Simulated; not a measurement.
`[NH2][Y]([NH2])[NH2]` + `[CH3][GeH]([NH2])[NH2]` → `[CH3][Y]([NH2])[NH2]` + `[NH2][GeH]([NH2])[NH2]`  (redistribution)

Calculated with an electronic-structure code (gas phase, PBE0-D4/def2-TZVP geometries, no zero-point term in ΔE). CBS: MP2 limit from def2 TZ/QZ plus the TZ coupled-cluster correction, frozen cores. Functionals use def2-TZVPP. B3LYP here is the variant with VWN-RPA as its local correlation; programs differ in this. Elements past krypton have def2 core potentials. For Ge, Y outer-core shells are correlated without core-valence functions, which leaves a few kJ/mol of doubt a bond. Scalar relativity is left out up to krypton. Each species was taken in one conformer, which may not be the lowest.

`[NH2][Y]([NH2])[NH2]`:

```xyz
10

N    -0.794   -1.895   -0.644
Y    -0.001    0.000    0.001
N     1.519    0.069    1.525
N    -0.725    1.826   -0.881
H    -0.532   -2.814   -0.304
H    -1.505   -2.052   -1.348
H     1.965    0.895    1.906
H     1.934   -0.719    2.008
H    -0.429    2.771   -0.662
H    -1.432    1.918   -1.602
```

`[CH3][GeH]([NH2])[NH2]`:

Z-matrix (Å, degrees):
```
C
Ge 1 1.941
H 1 1.091 2 111.1
H 1 1.091 2 109.6 3 120.1
H 1 1.090 2 109.9 3 -120.4
N 2 1.836 1 110.1 3 178.8
N 2 1.847 1 105.8 3 -63.1
H 2 1.549 1 112.3 3 62.3
H 6 1.011 2 114.2 1 78.9
H 6 1.010 2 114.7 1 -154.5
H 7 1.011 2 115.1 1 171.7
H 7 1.011 2 114.6 1 45.0
```

`[CH3][Y]([NH2])[NH2]`:

Z-matrix (Å, degrees):
```
Y
N 1 2.144
N 1 2.144 2 120.8
C 1 2.378 2 119.6 3 178.6
H 1 2.862 2 16.6 3 179.5
H 1 2.862 2 137.5 3 0.2
H 2 1.014 1 127.8 3 0.5
H 3 1.013 1 127.8 2 -0.5
H 4 1.099 1 113.4 2 148.4
H 4 1.099 1 113.5 2 26.9
H 4 1.100 1 111.8 2 -92.5
```

`[NH2][GeH]([NH2])[NH2]`:

```xyz
11

N    -1.139   -0.359    1.264
Ge   -0.229   -0.200   -0.320
N     0.341    1.536   -0.479
N     1.350   -1.118   -0.424
H    -2.145   -0.379    1.193
H    -0.859    0.278    1.997
H    -1.169   -0.773   -1.402
H     0.940    1.708   -1.275
H    -0.387    2.235   -0.454
H     1.257   -2.122   -0.349
H     2.040   -0.806    0.247
```

```csv
level,ΔE (kJ/mol),difference from CCSD(T)/CBS
PBE-D4,93.1,1.1
r2SCAN-D4,91.9,-0.1
PBE0-D4,91.3,-0.7
ωB97M-V,90.4,-1.6
B2PLYP,93.6,1.6
PBE0,90.9,-1.1
B3LYP,93.2,1.2
MP2/def2-TZVPP,94.2,2.2
SCS-MP2/def2-QZVPP,93.6,1.6
MP2/CBS(def2),95.0,3.0
CCSD(T)/CBS,92.0,0
```

Largest T1 diagnostic among the species: 0.012.

In def2-TZVPP, CCSD(T) changes the Hartree–Fock value by +5.9 kJ/mol (the triples alone add +0.5 kJ/mol) and MP2 changes it by +8.9 kJ/mol.

CCSD(T)/CBS has its own doubt, a few kJ/mol and more with outer-core shells, so smaller differences from it don't rank the levels.

Wall times of runs on species here (10 to 12 atoms): PBE-D4/def2-TZVPP single point (4 runs), 2.1 to 2.6 s each; r2SCAN-D4/def2-TZVPP single point (4 runs), 3.8 to 4.7 s each; B97M-V/def2-TZVPP single point (3 runs), 5.5 to 10 s each; MP2/def2-QZVPP single point (4 runs), 14 to 24 s each; PBE0-D4/def2-TZVP relaxation (4 runs), 15 to 36 s each; CCSD(T)/def2-TZVPP single point (4 runs), 1.8 to 2.9 min each. They ran on 4 threads of Arm Neoverse V1 or Intel Xeon Platinum 8259CL. The hosts were shared, and the program was a development build.
